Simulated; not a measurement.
All-electron atom: Tm11+ in [Kr] 4d9.75 4f10 5s2 5f0.25 (fractional occupations, a model configuration).

Calculated with a radial shooting solver on a logarithmic mesh with Libxc functionals: scalar-relativistic Kohn-Sham, LDA (Slater exchange, Perdew-Wang correlation), spin-polarised, spherical densities, finite nucleus; open shells are filled with parallel spins first (spin-orbit coupling, left out, can overturn this in heavy ions); Fermi nuclear charge, rms radius 5.2256 fm.

Energy parts (hartree):
part                       energy
total                 -13518.0231
kinetic                14689.7996
electron-nucleus      -32779.5255
Hartree                 4840.7425
exchange-correlation    -269.0397

Orbitals (lengths in bohr, moments of r in powers of bohr; r(90%) holds 90 % of the orbital's charge):
orbital  occ.  eigenvalue (hartree)      <r>  r(90%)
1s up       1             -2184.344  0.02003  0.0363
1s down     1             -2184.344  0.02003  0.0363
2s up       1             -375.1331  0.08494   0.132
2s down     1             -375.1235  0.08493   0.132
2p up       3             -332.3457  0.07543   0.123
2p down     3             -332.3382  0.07543   0.123
3s up       1             -90.37302   0.2212   0.324
3s down     1             -90.28532   0.2211   0.324
3p up       3             -77.40981   0.2205   0.330
3p down     3             -77.32232   0.2203   0.329
3d up       5             -61.35065   0.1999   0.311
3d down     5             -61.28038   0.1998   0.311
4s up       1             -23.98455   0.4954   0.711
4s down     1             -23.81329   0.4956   0.711
4p up       3             -19.68996   0.5240   0.761
4p down     3             -19.52290   0.5244   0.762
4d up       5             -13.97072   0.5599   0.837
4d down  4.75             -13.80842   0.5609   0.839
4f up       7              -7.59003   0.6339    1.02
4f down     3              -7.43342   0.6386    1.03
5s up       1              -8.60693    1.072    1.51
5s down     1              -8.51716    1.076    1.51
5p up       0              -7.31071    1.172    1.66
5p down     0              -7.23118    1.178    1.66
5d up       0              -5.56962    1.357    1.93
5d down     0              -5.50322    1.364    1.94
5f up    0.25              -3.80633    1.711    2.48
5f down     0              -3.75214    1.725    2.50
6s up       0              -4.44917    1.947    2.69
6s down     0              -4.40089    1.957    2.71
6f up       0              -2.39422    2.956    4.18
6f down     0              -2.37042    2.988    4.22

The highest occupied level is 5f up at -103.58 eV. The configuration is held as typed, so some empty levels lie below it. The spin density at the nucleus is -4.60 e/bohr^3 (1s -0.09, 2s -2.47, 3s -15.73, 4s 5.18, 5s 8.50). Summed over all electrons, <r^2> = 15.21 bohr^2, which gives a Langevin (diamagnetic) susceptibility term of -12 x 10^-6 cm^3/mol. The electron density at the nucleus is 9.987e+05 e/bohr^3 (large components only). The density falls to 0.001 e/bohr^3 at r = 2.47 bohr.

The run behind this took 0.25 s (wall time) on one thread (processor not recorded).
